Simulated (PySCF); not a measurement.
## Calculated NMR data

Calculated, not measured (PySCF 2.14): shieldings: GIAO PBE0/pcSseg-1, B3LYP/pcJ-1 coupling constants, geometry from PBE0-D3(BJ)/def2-SVP. No solvent model, rapidly exchanging positions averaged, a single conformation, non-relativistic.

Chemical shifts δ = σref − σ; $^{1}$H, $^{13}$C against TMS, all at this level. Multiplet labels drop J under 1 Hz and among equivalent protons, and merge close values. Unscaled 3J(H,H) run several per cent high. Shifts are as computed. Against solution values, carbons near 30 ppm lie about +2 ppm off and those near 130 ppm about +5 ppm. Of 1211 compounds with measured shifts, 218 miss one by over three times the rms of a fit or turn the order of signals round; such compounds aren't used in these exercises. For the larger molecules the spin–dipole term is left out of H,H and C,H couplings.

**1.** `N#C/C=C/C#N`, C$_{4}$H$_{2}$N$_{2}$. $^{1}$H NMR (600 MHz, computed): δ 6.05 (s, 2H). $^{13}$C{$^{1}$H} NMR (computed): δ 127.8, 120.4.

**2.** `C#CC#C/C=C\C#CC`, C$_{9}$H$_{6}$. $^{1}$H NMR (600 MHz, computed): δ 6.02 (dq, J = 13.0, 4.0 Hz, 1H), 5.76 (ddq, J = 13.0, 2.5, 1.5 Hz, 1H), 2.62 (d, J = 2.5 Hz, 1H), 2.22 (dd, J = 4.0, 1.5 Hz, 3H). $^{13}$C{$^{1}$H} NMR (computed): δ 135.4 (CH), 124.5 (CH), 111.3 (C), 93.5 (C), 83.5 (CH), 83.3 (C), 74.2 (C), 72.2 (C), 6.4 (CH3).

Wall time of the runs with 8 to 15 atoms in the input: PBE0/pcSseg-1 NMR shielding (2 runs), 9.1 to 22 s each; B3LYP/pcJ-1 indirect spin-spin coupling (2 runs), 25 to 51 s each. They ran on one thread of Intel Xeon Platinum 8259CL (where recorded). This isn't a like-for-like benchmark. Some hosts were shared with other jobs.
